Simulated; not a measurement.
Results of a calculation; reference values are marked as such.
Kinetic energies: the exact non-interacting value of the Kohn-Sham orbitals and orbital-free approximations, as 100 (|E| - |E exact|)/|E exact|, negative where the magnitude is too small. Species: Hg2+ [Xe] 4f14 5d10; Th4+ [Rn]; Al3+ [Ne]; Ac3+ [Rn]. Code: a radial shooting solver on a logarithmic mesh with Libxc functionals. Model: non-relativistic Kohn-Sham, r2SCAN, spin-polarised, spherical densities, point nucleus; meta-GGA in the generalised Kohn-Sham scheme. Every spin shell is full or empty, so the densities are truly spherical. Functionals are evaluated on that one density, not self-consistently.

| functional | Hg2+ | Th4+ | Al3+ | Ac3+ |
|---|---|---|---|---|
| exact (hartree) | 18408.1 | 24356.9 | 240.061 | 23720.6 |
| Thomas-Fermi | -4.61 | -4.43 | -7.64 | -4.44 |
| TF + vW | +30.81 | +29.62 | +57.70 | +29.73 |
| TF + vW/9 | -0.68 | -0.64 | -0.38 | -0.64 |
| TF + vW/5 | +2.47 | +2.38 | +5.43 | +2.39 |
| LC94 | +0.02 | +0.05 | +0.23 | +0.05 |
| APBEK | +0.05 | +0.07 | +0.36 | +0.07 |
| Perdew 92 | -0.67 | -0.64 | -0.37 | -0.64 |
| PG1 | +12.42 | +11.88 | +27.70 | +11.93 |
| DePristo-Kress | -0.19 | -0.18 | +0.17 | -0.18 |
| Ernzerhof | -0.47 | -0.45 | +0.46 | -0.45 |

Timing: 4 timed runs behind this took 0.16 to 0.4 s of wall time each, on one thread (processor not recorded).
